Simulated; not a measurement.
Task: The mean radii <r> (bohr) of the occupied orbitals of an atom or ion are listed with their occupations. Calculated with a radial shooting solver on a logarithmic mesh with Libxc functionals: non-relativistic Kohn-Sham, BLYP, spin-unpolarised, spherical densities, point nucleus.

| orbital | occ. | <r> |
|---|---|---|
| 1s | 2 | 0.01699 |
| 2s | 2 | 0.07122 |
| 2p | 6 | 0.06008 |
| 3s | 2 | 0.1779 |
| 3p | 6 | 0.1688 |
| 3d | 10 | 0.1465 |
| 4s | 2 | 0.3823 |
| 4p | 6 | 0.3825 |
| 4d | 10 | 0.3806 |
| 4f | 14 | 0.3720 |
| 5s | 2 | 0.8024 |
| 5p | 6 | 0.8412 |
| 5d | 10 | 0.9515 |
| 6s | 2 | 1.795 |
| 6p | 6 | 2.023 |
| 6d | 1 | 2.954 |
| 7p | 1 | 5.317 |

Name the element and its charge.

Result: Z = 89, actinium, charge +1: Ac+ in [Rn] 6d1 7p1. The 1s radius gives Z: for a bare nucleus <r> = 1.5/Z, 0.01685 bohr for Z = 89, and screening makes it slightly larger (0.01699 here). The occupations add up to 88, and the charge is Z minus that.

Run time: the run behind this took 0.15 s on one thread (processor not recorded).
